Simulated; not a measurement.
Fm L, 51 electrons, occupied as [Kr] 4d10 4f5 (the NIST ground configuration).

Method: scalar-relativistic Kohn-Sham, LDA (Slater exchange, VWN5 correlation), spin-polarised, spherical densities, finite nucleus; open shells are filled with parallel spins first (spin-orbit coupling, left out, can overturn this in heavy ions); Fermi nuclear charge, rms radius 5.89 fm (estimated from 0.836 A^(1/3) + 0.57 fm); computed with a radial shooting solver on a logarithmic mesh with Libxc functionals.

Energy parts (eV):
total: -900749.66
kinetic: 1108942.51
electron-nucleus: -2202143.49
Hartree: 204409.08
exchange-correlation: -11957.76

Orbitals (lengths in bohr, moments of r in powers of bohr; <r^-3> diverges for s and p1/2; r(90%) holds 90 % of the orbital's charge):
| orbital | occ. | eigenvalue (eV) | r(90%) | <r> | <r^-3> | <r^2> |
|---|---|---|---|---|---|---|
| 1s down | 1 | -144716.9 | 0.0225 | 0.01201 | - | 0.0002052 |
| 1s up | 1 | -144716.9 | 0.0225 | 0.01201 | - | 0.0002052 |
| 2s up | 1 | -29780.57 | 0.0790 | 0.05034 | - | 0.003029 |
| 2s down | 1 | -29780.00 | 0.0790 | 0.05034 | - | 0.003029 |
| 2p up | 3 | -24392.77 | 0.0789 | 0.04811 | 68300 | 0.002844 |
| 2p down | 3 | -24392.22 | 0.0789 | 0.04811 | 68310 | 0.002844 |
| 3s up | 1 | -9349.862 | 0.191 | 0.1297 | - | 0.01928 |
| 3s down | 1 | -9340.587 | 0.191 | 0.1296 | - | 0.01926 |
| 3p up | 3 | -7876.442 | 0.203 | 0.1356 | 17340 | 0.02134 |
| 3p down | 3 | -7866.407 | 0.203 | 0.1355 | 17370 | 0.02130 |
| 3d up | 5 | -6768.429 | 0.191 | 0.1237 | 1772 | 0.01784 |
| 3d down | 5 | -6760.390 | 0.191 | 0.1236 | 1776 | 0.01780 |
| 4s up | 1 | -3943.625 | 0.382 | 0.2684 | - | 0.08119 |
| 4s down | 1 | -3930.915 | 0.382 | 0.2687 | - | 0.08134 |
| 4p up | 3 | -3432.313 | 0.412 | 0.2879 | 5416 | 0.09393 |
| 4p down | 3 | -3420.715 | 0.413 | 0.2883 | 5394 | 0.09415 |
| 4d up | 5 | -2998.810 | 0.424 | 0.2901 | 537.3 | 0.09632 |
| 4d down | 5 | -2987.304 | 0.424 | 0.2906 | 534.5 | 0.09662 |
| 4f up | 5 | -2600.684 | 0.401 | 0.2688 | 132.1 | 0.08202 |
| 4f down | 0 | -2586.930 | 0.402 | 0.2693 | 131.7 | 0.08240 |
| 5s up | 0 | -2135.272 | 0.664 | 0.4781 | - | 0.2552 |
| 5s down | 0 | -2129.517 | 0.665 | 0.4789 | - | 0.2561 |
| 5p up | 0 | -1918.952 | 0.714 | 0.5120 | 2192 | 0.2938 |
| 5p down | 0 | -1913.896 | 0.715 | 0.5130 | 2181 | 0.2949 |

The highest occupied level is 4f up at -2600.7 eV. Summed over all electrons, <r^2> = 2.470 bohr^2, which gives a Langevin (diamagnetic) susceptibility term of -1.96 x 10^-6 cm^3/mol. Spin moment in Bohr magnetons: 5. The density falls to 0.001 e/bohr^3 at r = 0.86 bohr. For comparison, the ionisation energy in NIST's Atomic Spectra Database is 2590 eV (theoretical). In exact Kohn-Sham theory the highest level is minus the ionisation energy, but local and semilocal functionals leave it too shallow, through self-interaction and a potential that decays too fast; potentials with the right tail come closer. The spin density at the nucleus is -189.6 e/bohr^3 (1s -0.1, 2s -57.9, 3s -353.5, 4s 221.9).

The calculation behind this took 0.2 s (wall time) on one thread (processor not recorded).
